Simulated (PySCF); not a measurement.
A species of formula C5H12FNSi2 has this rotational fingerprint, computed with PBE0/pcSseg-1 in PySCF (dipole) on a GFN2-xTB geometry, gas phase:

| Quantity | Value |
| --- | --- |
| Rotational constants | A = 1614, B = 828.7, C = 657.4 MHz |
| Dipole components | \|μa\| = 1.15 D, \|μb\| = 1.24 D, \|μc\| = 0.19 D |
| Inertial defect | -154.17 u·Å² |
| κ | -0.64 |

Question: Which candidate fits, each taken in the one conformer that was computed?
A. `[CH2:1]=[CH:2][Si@@H:3]([NH:4][SiH3:5])[C:6]1([F:7])[CH2:8][CH2:9]1` with C1–C2–Si3–N4 -11°, C2–Si3–N4–Si5 151°, C2–Si3–C6–F7 168°
B. `[CH3:1][C@H:2]([C:3]#[N:4])[CH2:5][SiH2:6][SiH2:7][CH2:8][F:9]` with C1–C2–C5–Si6 -64°, C2–C5–Si6–Si7 -166°, C5–Si6–Si7–C8 -162°, Si6–Si7–C8–F9 -48°
C. `[F:1][SiH2:2][N:3]([SiH3:4])/[CH:5]=[CH:6]\[CH:7]1[CH2:8][CH2:9]1` with F1–Si2–N3–Si4 -8°, Si2–N3–C5–C6 -138°, C5–C6–C7–C8 157°
D. `[CH2:1]=[C:2]([F:3])[Si@@H:4]1[CH2:5][C@@H:6]1[N:7]([CH3:8])[SiH3:9]` with C1–C2–Si4–C5 26°, C5–C6–N7–C8 -152°
E. `[CH2:1]=[C:2]([CH3:3])/[CH:4]=[CH:5]\[N:6]([SiH3:7])[SiH2:8][F:9]` with C1–C2–C4–C5 120°, C4–C5–N6–Si7 141°, C5–N6–Si8–F9 -152°

Answer: E. It is C=C(C)/C=C\N([SiH3])[SiH2]F, an asymmetric top, point group C1. The candidates at the same level (rigid rotor, commonest isotopes):

```json
{"SMILES": "C[C@H](C#N)C[SiH2][SiH2]CF", "A (MHz)": "3045", "B (MHz)": "383.6", "C (MHz)": "353.3", "μa (D)": "2.91", "μb (D)": "0.97", "μc (D)": "1.01", "Δ (u·Å²)": "-52.90", "point group": "C1", "rotor": "near-prolate asymmetric top"}
{"SMILES": "C=C[Si@@H](N[SiH3])C1(F)CC1", "A (MHz)": "1190", "B (MHz)": "1062", "C (MHz)": "676.6", "μa (D)": "1.13", "μb (D)": "1.83", "μc (D)": "0.94", "Δ (u·Å²)": "-153.63", "point group": "C1", "rotor": "asymmetric top"}
{"SMILES": "F[SiH2]N([SiH3])/C=C\\C1CC1", "A (MHz)": "2395", "B (MHz)": "577.3", "C (MHz)": "516.8", "μa (D)": "1.49", "μb (D)": "0.75", "μc (D)": "0.52", "Δ (u·Å²)": "-108.55", "point group": "C1", "rotor": "near-prolate asymmetric top"}
{"SMILES": "C=C(C)/C=C\\N([SiH3])[SiH2]F", "A (MHz)": "1614", "B (MHz)": "828.7", "C (MHz)": "657.4", "μa (D)": "1.15", "μb (D)": "1.24", "μc (D)": "0.19", "Δ (u·Å²)": "-154.17", "point group": "C1", "rotor": "asymmetric top"}
{"SMILES": "C=C(F)[Si@@H]1C[C@@H]1N(C)[SiH3]", "A (MHz)": "1817", "B (MHz)": "704.5", "C (MHz)": "646.8", "μa (D)": "1.28", "μb (D)": "0.31", "μc (D)": "0.24", "Δ (u·Å²)": "-214.20", "point group": "C1", "rotor": "near-prolate asymmetric top"}
```

`F[SiH2]N([SiH3])/C=C\C1CC1` has A 48 % too high; `C[C@H](C#N)C[SiH2][SiH2]CF` has A 89 % too high; `C=C(F)[Si@@H]1C[C@@H]1N(C)[SiH3]` has B 15 % too low; `C=C[Si@@H](N[SiH3])C1(F)CC1` has B 28 % too high. No structure here is proved a minimum.

Run times: 5 timed runs behind this (PBE0/pcSseg-1 NMR shielding; inputs of 21 atoms) needed 47 s to 2.5 min of wall time each (median 1.8 min), on one thread of various AMD EPYC and Arm Neoverse processors. The hosts were shared with other jobs.
